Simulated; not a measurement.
Problem. These are the eigenvalues of the occupied orbitals of an atom or ion with whole-number occupations (hartree). Calculated with a radial shooting solver on a logarithmic mesh with Libxc functionals: scalar-relativistic Kohn-Sham, PBE, spin-polarised, spherical densities, finite nucleus; Fermi nuclear charge, rms radius of each element as measured or else 0.836 A^(1/3) + 0.57 fm.

1s up: -6889.774
1s down: -6889.773
2s up: -1396.001
2s down: -1396.000
2p up: -1055.894
2p down: -1055.894
3s up: -372.9267
3s down: -372.9264
3p up: -282.0646
3p down: -282.0643
3d up: -225.7567
3d down: -225.7565
4s up: -105.6953
4s down: -105.6950
4p up: -76.28424
4p down: -76.28383
4d up: -54.85392
4d down: -54.85348
4f up: -34.80360
4f down: -34.80318
5s up: -26.92834
5s down: -26.92787
5p up: -17.17834
5p down: -17.17775
5d up: -9.42091
5d down: -9.42002
6s up: -4.62347
6s down: -4.62253
5f up: -2.31960
5f down: -2.31853
6p up: -2.06263
6p down: -2.06000
7s up: -0.31639
6d up: -0.24024
6d down: -0.22607

Which element is it, and in what charge state? The configuration may be excited. Open shells, if any, are filled with parallel spins first.

Solution. Z = 111, roentgenium, charge 0: Rg in [Rn] 5f14 6d10 7s1. The list shows which subshells hold electrons but not how many an open one holds; the 1s level, -6889.8 hartree, gives Z - s = 117.4 by -(Z - s)^2/2, which with screening and relativity narrows Z to a few neighbours, and the depths of the outer levels then fix element, charge and occupations together.

Timing: the run behind this took 0.28 s on one thread (processor not recorded).
